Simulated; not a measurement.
**Nudged elastic band run: BH4SSe, charge +1**

input.yaml

```yaml
crystal:
  periodic: [false, false, false]
  atoms:
    - { symbol: B, position_ang: [-1.467, 0.465756, -0.677373] }
    - { symbol: Se, position_ang: [-0.675177, -0.509856, 0.747536] }
    - { symbol: S, position_ang: [1.589782, -0.158384, 0.220684] }
    - { symbol: H, position_ang: [-2.67619, 0.395077, -0.568801] }
    - { symbol: H, position_ang: [-0.862066, 1.054579, -1.539515] }
    - { symbol: H, position_ang: [2.047881, 0.20412, 1.466694] }
    - { symbol: H, position_ang: [2.04277, -1.451292, 0.350766] }
total_charge: 1
basis:
  gaussian: { orbitals: def2-SVP }
hamiltonian:
  xc: pbe
  dispersion: d4
neb:
  order_check: false
  images: 5
  f_tol: 0.03
  max_iterations: 60
  initial_path: idpp
  final_atoms:
    - { symbol: B, position_ang: [-1.46509207, 0.46668438, -0.67519122] }
    - { symbol: Se, position_ang: [-0.67761723, -0.52953557, 0.73722497] }
    - { symbol: S, position_ang: [1.58562073, -0.16411014, 0.21562453] }
    - { symbol: H, position_ang: [-0.85166495, 1.06413528, -1.52483359] }
    - { symbol: H, position_ang: [-2.67408299, 0.3984726, -0.57414652] }
    - { symbol: H, position_ang: [2.03426484, 0.21580267, 1.45954578] }
    - { symbol: H, position_ang: [2.04857167, -1.45144921, 0.36176705] }
```

Run as:

```bash
$ dft run input.yaml --threads 1 --pin off --max-ram 2048MiB --backend cpu --events-out ev --progress --plain --runs-dir out
```

Output, in part (warnings, iteration lines, the closing report on the highest movable image, with atoms numbered from 0):

```
NEB end point (image 0): max|allowed force component| = 9.786e-3 eV/Å (the criterion of neb.relax_end_points is 1.000e-2)
NEB end point (image 6): max|allowed force component| = 1.532e-2 eV/Å (the criterion of neb.relax_end_points is 1.000e-2)
NEB iter   1: max|band force component| = 2.461e0 eV/Å  barrier→ = 1.5004 eV  barrier← = 1.5003 eV  Δτ_max = 0.2000 Å  (193 SCF iters)
NEB iter   2: max|band force component| = 8.274e-1 eV/Å  barrier→ = 1.1318 eV  barrier← = 1.1317 eV  Δτ_max = 0.1019 Å  (149 SCF iters)
NEB iter   3: max|band force component| = 7.186e-1 eV/Å  barrier→ = 1.0789 eV  barrier← = 1.0788 eV  Δτ_max = 0.1751 Å  (136 SCF iters)
NEB iter   4: max|band force component| = 2.678e-1 eV/Å  barrier→ = 1.0610 eV  barrier← = 1.0609 eV  CI = image 3  Δτ_max = 0.0614 Å  (136 SCF iters)
NEB iter   5: max|band force component| = 1.463e-1 eV/Å  barrier→ = 1.0479 eV  barrier← = 1.0478 eV  CI = image 3  Δτ_max = 0.0141 Å  (134 SCF iters)
NEB iter   6: max|band force component| = 6.077e-2 eV/Å  barrier→ = 1.0470 eV  barrier← = 1.0469 eV  CI = image 3  Δτ_max = 0.0148 Å  (137 SCF iters)
NEB iter   7: max|band force component| = 2.050e-2 eV/Å  barrier→ = 1.0465 eV  barrier← = 1.0464 eV  CI = image 3  Δτ_max = 0.0000 Å  (266 SCF iters)
Total energy: -76889.78121513 eV, -2825.6473418903 hartree
Atom 0 at    -1.291987     0.301039    -1.001570 Å, force    -0.004962     0.007706    -0.000416 eV/Å
Atom 1 at    -0.548556    -1.171399     0.302189 Å, force     0.009837    -0.007034     0.010272 eV/Å
Atom 2 at     1.257402     0.128974     0.676945 Å, force    -0.013282     0.006544     0.010810 eV/Å
Atom 3 at    -1.992367     1.143620    -0.498082 Å, force     0.001205     0.001878    -0.011658 eV/Å
Atom 4 at    -0.969614     0.198822    -2.158776 Å, force     0.000574    -0.000728     0.002291 eV/Å
Atom 5 at     1.275821     0.203779     2.054617 Å, force     0.004315    -0.005709    -0.003590 eV/Å
Atom 6 at     2.269301    -0.804835     0.624669 Å, force     0.002313    -0.002658    -0.007711 eV/Å
Dipole moment:     0.630332     0.382770     0.206463 e Å
```

The run converged. A vibrational analysis at the climbing image gives one clearly imaginary mode, 537i cm⁻¹: a first-order saddle point. Limits of this set-up: the dipole of an ion depends on the origin.

Final band (atoms are numbered from 1 in the order of the input):

```csv
image,path coordinate (Å),energy (kJ/mol),dihedral H4–B1–Se2–S3 (°)
0,0.00,0.0,180
1,0.69,18.1,-154
2,1.37,68.5,-123
3,2.06,101.0,-90
4,2.77,67.1,-57
5,3.47,16.5,-26
6,4.18,0.0,0
```

Time of the run: 56 s on 1 thread of Intel(R) Xeon(R) 6975P-C (Granite Rapids), on a shared host, peak memory 0.13 GiB.
